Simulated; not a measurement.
`[SiH3]O[Si](Cl)(Cl)Cl` + `[SiH3]/C=C\[SiH2]Cl` → `Cl[SiH2]/C=C\[Si](Cl)(Cl)Cl` + `[SiH3]O[SiH3]`  (redistribution)

Computed with an electronic-structure code on PBE0-D4/def2-TZVP structures; ΔE is electronic, products minus reactants. CCSD(T)/CBS adds triple-zeta CCSD(T) − MP2 to the extrapolated MP2 energy (def2 sets, frozen cores). Double bonds are as drawn, so ΔE can hold a change between cis and trans. Functionals use def2-TZVPP. B3LYP here is the variant with VWN-RPA as its local correlation; programs differ in this. One conformer a species, not always the lowest.

Question: Is it downhill or uphill in electronic energy at CCSD(T)/CBS, and by how much? (An estimate is asked.)

Answer: The calculation gave: Uphill: ΔE = +3.2 kcal/mol.

Question: What do these levels give: ωB97X-V, ωB97M-V, B3LYP, SCS-MP2/def2-QZVPP, MP2/CBS(def2), CCSD/CBS(def2)? (Estimate.)

Answer: Computed: ωB97X-V 3.3, ωB97M-V 3.3, B3LYP 3.6, SCS-MP2/def2-QZVPP 2.4, MP2/CBS(def2) 2.2, CCSD/CBS(def2) 3.4 kcal/mol.

Largest T1 diagnostic among the species: 0.011.

In def2-TZVPP, CCSD(T) changes the Hartree–Fock value by −0.8 kcal/mol (the triples alone add −0.2 kcal/mol) and MP2 changes it by −1.7 kcal/mol. The D4 term adds −0.8 kcal/mol with B3LYP and −0.6 kcal/mol with PBE0; it sums over pairs of atoms, weighted by their polarisabilities, and B3LYP, whose exchange is more repulsive, gets the larger term.

Wall times of runs on species here (9 to 12 atoms): PBE0-D4/def2-TZVPP single point (4 runs), 1.2 to 3.7 s each on 2 to 4 threads, plus one NVIDIA H100 GPU for 2 of the runs; PBE0-D4/def2-TZVP vibrational analysis, 40 s on 4 threads. They ran on AMD EPYC 7R13 or Arm Neoverse V2 (where recorded). Some hosts and some GPUs were shared with other jobs. The program was a development build.
